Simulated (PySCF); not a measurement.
Compound: 3-hydroxypyridine, C5H5NO.
Z-matrix (Å and degrees, PBE0-D3(BJ)/def2-SVP geometry), rows numbered from 1:
```
O 
C   1  1.3459
C   2  1.3966  1  119.11
C   3  1.3895  2  118.30  1  -179.99
C   4  1.3963  3  119.17  2    -0.00
N   5  1.3293  4  122.60  3     0.00
C   6  1.3257  5  118.45  4    -0.01
H   1  0.9639  2  109.35  3  -179.95
H   3  1.0919  2  119.46  1     0.01
H   4  1.0922  3  120.51  2  -179.99
H   5  1.0952  4  120.60  3  -179.99
H   7  1.0998  2  119.43  1    -0.02
```

Linear response at CAM-B3LYP/def2-SVPD (PySCF, frozen core in the response, non-relativistic).

Static isotropic polarisability: 67.34 au (9.98 Å³), principal values 40.8, 74.0, 87.3 au.

Problem. What is the polarisability at 1064 nm and at the sodium D line?

Solution. 68.13 au at 1064 nm (+1.2 %), 70.07 au at 589.3 nm (+4.0 %). The rise at 589.3 nm is 3.46 times that at 1064 nm; a pure ω² law gives 3.26. The lowest singlet lies at 246 nm, shorter than both wavelengths.

Problem. What is the isotropic C6 coefficient between two such molecules, C6 = (3/π)∫α(iω)² dω?

Solution. 1780 au (Eh·bohr⁶) by a ten-point quadrature over imaginary frequencies, which is 1060 eV·Å⁶ or 103 J·nm⁶/mol.

Problem. Which effective excitation energy ω̄ makes London's formula C6 = (3/4)α²ω̄ exact here?

Solution. ω̄ = 4·C6/(3α²) = 0.523 Eh = 14.2 eV. A one-pole form α(ω) = α/(1 − ω²/ω̄²) fitted to the 1064 nm value gives 10.8 eV. London's choice of the ionisation energy (9.03 eV, ΔSCF at the same level) gives C6 = 1130 au, 37 % too low.

Problem. What does −C6/R⁶ come to at R = 10 Å between centres?

Solution. -100 J/mol. This is the leading, orientation-averaged term; C8 and higher terms are left out.

Problem. How many electrons N does the Slater–Kirkwood formula C6 = (3/4)·√N·α^(3/2) need to give this C6?

Solution. N = (4·C6/3)²/α³ = 18.4; the species has 50 electrons in all.

Problem. The lowest 6 singlets have (eV, f): 5.05, 0.005; 5.16, 0.070; 5.80, 0.000; 6.12, 0.075; 6.21, 0.000; 7.12, 0.001. What share of the static polarisability do they carry in the sum over states α = Σ f/ω²?

Solution. 3.58 au, 5.3 % of α; the largest term, 1.94 au, is that of the state at 5.16 eV. Their oscillator strengths add up to 0.15. Higher states carry the rest.

Problem. How anisotropic is the static polarisability, by Δα² = ½[(α1 − α2)² + (α2 − α3)² + (α3 − α1)²]?

Solution. Δα = 41.5 au, or 0.62 of the isotropic value.

Problem. What molar refraction at the D line follows from R = (4π/3)·N_A·α′, with α′ the polarisability volume?

Solution. α′ = 10.38 Å³ gives R = 26.19 cm³/mol, for isolated, non-vibrating species.

One conformer stands for the species.

Run times: of two timed runs behind this (TDDFT CAM-B3LYP/def2-SVPD; inputs of 12 atoms), the shorter needed 67 s of wall time and the longer 80 s, on one thread (processor not recorded).
